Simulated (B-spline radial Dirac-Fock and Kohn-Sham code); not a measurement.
**Lr⁷⁺: photoemission with 1770 eV photons**

System: lawrencium as Lr⁷⁺ in the configuration 1s2 2s2 2p6 3s2 3p6 3d10 4s2 4p6 4d10 4f14 5s2 5p6 5d10 5f10 6s2 6p6.

Input of the calculation (task.json; shells as n, l, electrons):

```json
{"items": [{
  "Z": 103,
  "q": 7,
  "cfg": [[1, 0, 2], [2, 0, 2], [2, 1, 6], [3, 0, 2], [3, 1, 6], [3, 2, 10], [4, 0, 2], [4, 1, 6], [4, 2, 10], [4, 3, 14], [5, 0, 2], [5, 1, 6], [5, 2, 10], [5, 3, 10], [6, 0, 2], [6, 1, 6]],
  "A": 266,
  "rrms": 5.9465,
  "do": ["binding", "quiet", "photo", "scan"],
  "hv": [48.7, 63.8, 72.0, 80.9, 111.0, 126.0, 130.0, 257.0, 597.0, 650.0, 736.0, 1770.0, 6010.0, 6700.0, 6960.0, 9760.0, 16800.0, 22000.0, 34400.0, 39300.0, 40700.0, 58600.0, 61500.0, 64700.0]
}]}
```

Run with: `python xray_run.py task.json out`

The computed values come from a radial atomic solver: Dirac-Hartree-Slater photoionisation with all multipoles and Dirac-Fock thresholds. The asymmetry parameter β is from the dipole term alone. Kinetic energies are from the vacuum level. Open shells are spread statistically over j, without multiplet splitting.

```csv
subshell,electrons,binding (eV),kinetic (eV),σ (kb),β
N3 (4p3/2),4,1648.8,121.2,104,0.03
N4 (4d3/2),4,1317.8,452.2,148,0.20
N5 (4d5/2),6,1239.8,530.2,232,0.68
N6 (4f5/2),6,802.5,967.5,343,0.83
N7 (4f7/2),8,781.2,988.8,?,?
O1 (5s),2,640.5,1129.5,9.22,1.18
O2 (5p1/2),2,549.3,1220.7,7.24,1.02
O3 (5p3/2),4,431.5,1338.5,33.7,1.09
O4 (5d3/2),4,295.6,1474.4,37.8,0.91
O5 (5d5/2),6,277.8,1492.2,56.0,1.26
O6 (5f5/2),4.29,124.8,1645.2,30.5,1.08
O7 (5f7/2),5.71,121.6,1648.4,38.4,1.09
P1 (6s),2,180.7,1589.3,2.43,1.28
P2 (6p1/2),2,147.3,1622.7,1.82,1.21
P3 (6p3/2),4,122.0,1648.0,7.21,1.19
```

Question: What are σ and β for N7 (4f7/2)?

Answer: σ = 436 kb, the largest of all subshells and 29 % of the total, and β = 0.86.

Run: 7.3 s of CPU time on 1 thread of Neoverse-V1 (shared host), peak memory 0.43 GiB.
